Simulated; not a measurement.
Input:

Input:
```yaml
crystal:
  periodic: [false, false, false]
  atoms:
    - {symbol: Ge, position_ang: [-0.00000000, -0.00000000, -1.55357291]}
    - {symbol: Te, position_ang: [0.00000000, 0.00000000, 0.95604486]}
basis:
  gaussian:
    orbitals: def2-TZVPD
hamiltonian:
  xc: {name: PBE-QIDH}
total_charge: 1
magnetization: {spin_polarized: true, initial_magnetization: 1}
correlation: {electrons: outside_noble_gas}
```

Problem. Predict the final energy.

Solution. -2343.81207 Eh (PBE-QIDH/def2-TZVPD). The basis has 113 functions.
